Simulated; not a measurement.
Born–Oppenheimer molecular dynamics of CH₉MgNO (13 atoms, charge 0, multiplicity 1). It starts from a rough guess of a transition structure, not a stationary point.

Computed with UKS PBE/6-31G.

```json
{
  "ensemble": "NVE (velocity Verlet)",
  "time step": "0.5 fs",
  "steps asked": "150",
  "starting velocities drawn for": "100 K",
  "seed": "998412"
}
```

First frame:

```xyz
13
Properties=species:S:1:pos:R:3
Mg 0.186 -0.785 0.632
H 1.840 0.483 -0.263
C -0.169 -2.756 1.271
H -0.565 1.572 -0.686
O -1.440 0.843 -0.109
H 1.381 1.238 -0.698
N 0.529 2.149 -1.200
H 0.615 -3.398 0.876
H -0.173 -2.853 2.354
H -1.124 -3.108 0.893
H -2.233 1.363 -0.007
H 0.655 3.090 -0.853
H 0.497 2.162 -2.210
```

(1) How far do the bonds stretch over the last three quarters of this one trajectory? (Pairs bonded in most of those frames.)

Results:

(1) 
```
  bond  mean (Å)  spread (Å)  shortest  longest
Mg1–H2     1.934       0.180      1.66     2.27
Mg1–C3     2.095       0.044      2.02     2.18
Mg1–O5     2.013       0.201      1.74     2.36
 C3–H8     1.110       0.017      1.08     1.14
 C3–H9     1.109       0.014      1.09     1.13
C3–H10     1.110       0.014      1.09     1.13
O5–H11     0.980       0.021      0.95     1.01
 H6–N7     1.096       0.089      0.93     1.27
N7–H12     1.028       0.018      1.00     1.07
N7–H13     1.031       0.039      0.97     1.10
```

Mean temperature of the second half: 594 K. The conserved energy stayed within 0.57 meV per atom of its start (net change -0.078 meV per atom), so the integration is sound. The system heated up, since it started high on the potential surface and ran downhill. A run of 0.075 ps of so small a system gives no equilibrium averages. The orbitals stay closed-shell, which can raise the energy where a bond breaks towards radicals; this wasn't checked here. Limits of this set-up: no polarisation functions.

The run took 22 min on 1 thread of AMD EPYC (Zen 3), on a shared host, peak memory 0.15 GiB.
